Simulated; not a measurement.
`CCC(CC(F)(F)C(C)(F)F)S(C)(=O)=O`. Total charge 0; singlet. Geometry r2SCAN-D4/def2-SVP; atoms count from 1.

Cartesian coordinates in Å:
```
C -1.017 0.481 -2.939
C -0.196 -0.681 -2.392
C -0.010 -0.615 -0.870
C 0.944 0.512 -0.477
C 0.911 1.069 0.929
F 1.695 2.188 0.950
F 1.455 0.203 1.836
C -0.473 1.479 1.478
C -0.433 2.342 2.705
F -1.143 2.108 0.468
F -1.165 0.324 1.747
S 0.646 -2.267 -0.328
C 0.039 -2.532 1.339
O 2.114 -2.170 -0.282
O -0.008 -3.289 -1.162
H -2.013 0.519 -2.469
H -0.537 1.459 -2.776
H -1.162 0.369 -4.024
H 0.799 -0.719 -2.871
H -0.690 -1.634 -2.632
H -0.997 -0.523 -0.388
H 1.982 0.189 -0.660
H 0.743 1.377 -1.127
H -1.464 2.506 3.048
H 0.040 3.303 2.471
H 0.141 1.835 3.492
H 0.425 -1.760 2.012
H -1.058 -2.549 1.317
H 0.433 -3.523 1.606
```

Question: Estimate the Mulliken populations from the PBE0/def2-SVP orbitals of the program.

Answer: 
| atom | charge (e) |
| --- | --- |
| C1 | -0.07 |
| C2 | -0.06 |
| C3 | -0.31 |
| C4 | 0.02 |
| C5 | 0.33 |
| F6 | -0.22 |
| F7 | -0.21 |
| C8 | 0.29 |
| C9 | -0.03 |
| F10 | -0.22 |
| F11 | -0.23 |
| S12 | 0.72 |
| C13 | -0.10 |
| O14 | -0.49 |
| O15 | -0.49 |
| H16 | 0.05 |
| H17 | 0.05 |
| H18 | 0.06 |
| H19 | 0.06 |
| H20 | 0.08 |
| H21 | 0.09 |
| H22 | 0.10 |
| H23 | 0.07 |
| H24 | 0.08 |
| H25 | 0.08 |
| H26 | 0.07 |
| H27 | 0.10 |
| H28 | 0.09 |
| H29 | 0.11 |
Mulliken values depend strongly on the basis.

Question: And the Mayer bond orders between heavy atoms (over 0.3)?

Answer: C1–C2 1.10 (1.53 Å); C2–C3 1.02 (1.53 Å); C3–C4 0.96 (1.53 Å); C3–S12 0.80 (1.86 Å); C4–C5 1.04 (1.51 Å); C5–F6 1.04 (1.37 Å); C5–F7 1.03 (1.37 Å); C5–C8 0.91 (1.54 Å); C8–C9 1.08 (1.50 Å); C8–F10 1.03 (1.37 Å); C8–F11 1.00 (1.37 Å); S12–C13 0.88 (1.79 Å); S12–O14 1.64 (1.47 Å); S12–O15 1.63 (1.47 Å).
